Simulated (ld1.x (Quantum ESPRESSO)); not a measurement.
## Cutoff test, La (Z = 57), RRKJ

lanthanum (La), norm-conserving RRKJ (Kleinman–Bylander form), made with ld1.x (Quantum ESPRESSO) 7.5 (LDA (PZ), scalar-relativistic). Core [Xe], reference 4f0 5d1.5 6s1.5 6p0. Waves: 6p (bound, empty): rc 4.20 bohr; 5d (bound): rc 3.20 bohr; 4f (bound, empty): rc 0.95 bohr; 6s (bound): rc 3.95 bohr. Local part: the s channel. Core correction: a·sin(br)/r model core, default radius (core density twice the valence density). rho0 = 0.02.

The pseudo-atom Hamiltonian at the reference potential is diagonalised in spherical Bessel functions j_l(qr) that vanish at 20 bohr, with q² up to the cutoff. All-electron valence levels (Ry): 6p -0.0932, 5d -0.1996, 4f -0.2759, 6s -0.2610.

**Question.** How do the lowest levels (Ry) of each channel move with the cutoff, and are there ghosts?

**Answer.**

| cutoff (Ry) | p #1 | d #1 | d #2 | f #1 | s #1 | s #2 | Σ f·Δε (mRy) |
| --- | --- | --- | --- | --- | --- | --- | --- |
| 8 | -0.0932 | -0.1881 | 0.0436 | 0.0912 | -0.2609 | 0.0041 | 17.5 |
| 10 | -0.0932 | -0.1974 | 0.0431 | 0.0912 | -0.2609 | 0.0041 | 3.5 |
| 12 | -0.0932 | -0.1994 | 0.0430 | 0.0912 | -0.2610 | 0.0041 | 0.4 |
| 15 | -0.0932 | -0.1996 | 0.0430 | 0.0912 | -0.2610 | 0.0041 | 0.0 |
| 18 | -0.0932 | -0.1996 | 0.0430 | 0.0912 | -0.2610 | 0.0041 | 0.0 |
| 400 | -0.0932 | -0.1996 | 0.0430 | -0.2761 | -0.2610 | 0.0041 | 0.0 |

Result: no extra level below or beside the all-electron valence levels (p, d, f, s tested); 10 mRy is reached at 10 Ry and 1 mRy at 12 Ry.

The cutoffs count occupied waves only; the empty 4f level needs 200 Ry at the loose tolerance.

Run time: the calculation behind this took 6.1 s (wall time) on one thread (processor not recorded).
